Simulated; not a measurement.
Program: an electronic-structure code. Geometries: PBE0-D4/def2-TZVP. ΔE: electronic, gas phase. CCSD(T)/CBS is the MP2 limit (def2-TZVPP, def2-QZVPP) plus CCSD(T) − MP2 in def2-TZVPP, frozen cores. Functionals use def2-TZVPP. B3LYP here is the variant with VWN-RPA as its local correlation; programs differ in this. Each species was taken in one conformer, which may not be the lowest.

Reaction (formal exchange of groups at a B–Si bond): `B[SiH2]O[SiH2]F` + `CN1CN=C1O` → `BC1=NCN1C` + `O[SiH2]O[SiH2]F`

`B[SiH2]O[SiH2]F`:

Z-matrix (Å, degrees):
```
Si
O 1 1.651
B 1 2.004 2 114.9
H 1 1.491 2 107.4 3 121.5
H 1 1.490 2 108.1 3 -122.4
Si 2 1.615 1 144.6 3 11.0
H 3 1.196 1 123.9 2 1.0
H 3 1.197 1 118.6 2 -179.3
F 6 1.596 2 109.6 1 53.8
H 6 1.480 2 110.9 1 -63.8
H 6 1.476 2 108.8 1 171.4
```

`CN1CN=C1O`:

Cartesian coordinates in Å:
```
C -1.525 0.061 0.112
N -0.217 -0.418 -0.262
C 0.686 0.284 -1.208
N 1.788 0.169 -0.226
C 0.894 -0.335 0.550
O 0.938 -0.742 1.808
H -2.219 -0.102 -0.713
H -1.534 1.127 0.377
H -1.881 -0.512 0.970
H 0.849 -0.262 -2.140
H 0.386 1.318 -1.400
H 1.835 -0.587 2.131
```

`BC1=NCN1C`:

Cartesian coordinates in Å:
```
B -0.290 -0.320 2.154
C -0.662 -0.054 0.679
N -1.802 -0.268 0.067
C -1.136 0.174 -1.162
N 0.060 0.506 -0.379
C 1.409 0.168 -0.745
H 0.820 -0.121 2.547
H -1.135 -0.740 2.881
H -0.982 -0.645 -1.870
H -1.617 1.022 -1.659
H 2.070 0.380 0.097
H 1.730 0.787 -1.585
H 1.533 -0.889 -1.024
```

`O[SiH2]O[SiH2]F`:

Z-matrix (Å, degrees):
```
Si
O 1 1.636
O 1 1.635 2 111.3
H 1 1.482 2 106.5 3 -121.1
H 1 1.478 2 109.7 3 116.4
Si 2 1.618 1 148.5 3 -105.6
H 3 0.958 1 118.5 2 -72.4
F 6 1.593 2 109.0 1 -99.2
H 6 1.477 2 109.1 1 143.7
H 6 1.480 2 110.7 1 18.6
```

```
             level  ΔE (kcal/mol)  difference from CCSD(T)/CBS
            PBE-D4          -35.6                          5.3
         r2SCAN-D4          -37.9                          3.0
           PBE0-D4          -35.1                          5.8
          B3LYP-D4          -39.0                          1.9
           ωB97X-V          -36.2                          4.7
           ωB97M-V          -38.6                          2.3
            B2PLYP          -40.7                          0.2
              PBE0          -35.2                          5.7
     HF/def2-TZVPP          -37.1                          3.8
    MP2/def2-TZVPP          -42.2                         -1.3
SCS-MP2/def2-TZVPP          -41.7                         -0.8
CCSD(T)/def2-TZVPP          -39.6                          1.3
     HF/def2-QZVPP          -37.6                          3.3
SCS-MP2/def2-QZVPP          -42.6                         -1.7
     MP2/CBS(def2)          -43.4                         -2.5
    CCSD/CBS(def2)          -40.3                          0.6
       CCSD(T)/CBS          -40.9                            0
```

Largest T1 diagnostic among the species: 0.014.

In def2-TZVPP, CCSD(T) changes the Hartree–Fock value by −2.5 kcal/mol (the triples alone add −0.6 kcal/mol) and MP2 changes it by −5.1 kcal/mol.

CCSD(T)/CBS has its own doubt, a few kJ/mol and more with outer-core shells, so smaller differences from it don't rank the levels.

Wall-clock times of runs on species here (10 to 13 atoms): PBE-D4/def2-TZVPP single point (4 runs), 2.2 to 3.5 s each; B3LYP-D4/def2-TZVPP single point (4 runs), 4 to 6.5 s each; wB97X-V/def2-TZVPP single point (4 runs), 6 to 10 s each; wB97M-V/def2-TZVPP single point (4 runs), 8.5 to 15 s each; PBE0-D4/def2-TZVP relaxation (4 runs), 29 to 80 s each; PBE0-D4/def2-TZVP vibrational analysis (3 runs), 2 to 4 min each. They ran on 4 threads of various AMD EPYC and Arm Neoverse processors (where recorded). Some hosts were shared with other jobs. The program was a development build.
